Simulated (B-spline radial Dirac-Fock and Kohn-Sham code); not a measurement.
Electron momentum distribution of Sg²⁸⁺: Compton profiles

System: seaborgium as Sg²⁸⁺, 1s2 2s2 2p6 3s2 3p6 3d10 4s2 4p6 4d10 4f14 5s2 5p6 5d10 (predicted ground configuration).

Level of theory: the impulse approximation on Dirac-Fock orbitals of the configuration average with a finite nucleus; a B-spline atomic structure program. pz is in atomic units of momentum; subshell profiles are per electron, for a selection of subshells; open shells are spread over both j values by their weights.

```tsv
pz	J total	J 4p1/2	J 4d3/2	J 5s1/2	J 5d5/2
0	4.116	0.0560	0.0465	0.165	0.0962
0.45	4.103	0.0560	0.0465	0.160	0.0962
0.66	4.088	0.0560	0.0465	0.154	0.0962
0.97	4.055	0.0560	0.0465	0.142	0.0962
1.4	3.985	0.0559	0.0465	0.121	0.0960
2.1	3.799	0.0555	0.0465	0.0829	0.0938
3	3.425	0.0541	0.0463	0.0443	0.0839
4.4	2.695	0.0490	0.0452	0.0223	0.0510
6.4	1.943	0.0359	0.0395	0.0200	0.0135
9.4	1.363	0.0153	0.0236	0.00662	0.00668
14	0.7470	0.00447	0.00584	0.00300	0.00268
20	0.3860	0.00382	0.00210	0.00109	0.000571
29	0.1764	0.00113	0.00166	0.000292	0.000450
43	0.06748	0.000232	0.000449	0.000144	0.000113
62	0.02517	0.000189	6.16e-05	1.68e-05	1.32e-05
91	0.009027	6.96e-05	4.82e-06	8.53e-06	< 1e-6
130	0.003493	1.82e-05	< 1e-6	5.66e-06	< 1e-6
```

J(0) = 4.116. The 5d5/2 subshell gives the largest part, 14 %.

Mean momentum ⟨p⟩ by subshell (a.u.): 1s1/2 152, 2s1/2 53.6, 2p1/2 68.5, 2p3/2 48.9, 3s1/2 25.6, 3p1/2 30.3, 3p3/2 24.5, 3d3/2 29.4, 3d5/2 28.0, 4s1/2 13.8, 4p1/2 15.6, 4p3/2 13.3, 4d3/2 15.1, 4d5/2 14.5, 4f5/2 16.1, 4f7/2 15.8, 5s1/2 7.66, 5p1/2 8.33, 5p3/2 7.39, 5d3/2 7.94, 5d5/2 7.69.

Values without a named source are computed, but for edge energies of neutral atoms, which are taken from tables.
